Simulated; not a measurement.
Consider the formal exchange of groups at the Si–Si bond: `C=N[SiH]([SiH3])Cl` + CH₄ → `C=N[SiH](C)Cl` + SiH₄.

Program: an electronic-structure code. Geometries: PBE0-D4/def2-TZVP. ΔE: electronic, gas phase. CCSD(T)/CBS is the MP2 limit (def2-TZVPP, def2-QZVPP) plus CCSD(T) − MP2 in def2-TZVPP, frozen cores. This one scheme is used for every species. Functionals use def2-TZVPP. B3LYP here is the variant with VWN-RPA as its local correlation; programs differ in this. Each species was taken in one conformer, which may not be the lowest.

| level | ΔE (kJ/mol) |
| --- | --- |
| r2SCAN-D4 | -2.3 |
| B3LYP-D4 | -2.3 |
| ωB97M-V | -12.6 |
| MP2/def2-TZVPP | -13.0 |
| CCSD/def2-TZVPP | -10.2 |
| CCSD(T)/def2-TZVPP | -8.6 |
| SCS-MP2/def2-QZVPP | -12.9 |
| HF/CBS(def2) | -17.1 |

**Question.** What does CCSD(T)/CBS give? (Estimate.)

**Answer.** The program gave: -7.0 kJ/mol. The listed levels differ from it by 4.7, 4.7, -5.6, -6.0, -3.2, -1.6, -5.9, -10.1 kJ/mol.

Largest T1 diagnostic among the species: 0.013.

In def2-TZVPP, CCSD(T) changes the Hartree–Fock value by +7.9 kJ/mol (the triples alone add +1.6 kJ/mol) and MP2 changes it by +3.5 kJ/mol. From PBE to PBE0 (25 % exact exchange), in def2-TZVPP and without D4, ΔE moves by −5.1 kJ/mol.

CCSD(T)/CBS has its own doubt, a few kJ/mol and more with outer-core shells, so smaller differences from it don't rank the levels.

Wall-clock times of runs on species here (5 to 11 atoms): B97M-V/def2-TZVPP single point (2 runs), 1 to 2 s each on 2 threads; CCSD(T)/def2-TZVPP single point (4 runs), 0.55 s to 2.7 min each on 2 to 4 threads. They ran on Arm Neoverse V1 or Arm Neoverse V2 (where recorded). Some hosts were shared with other jobs. The program was a development build.
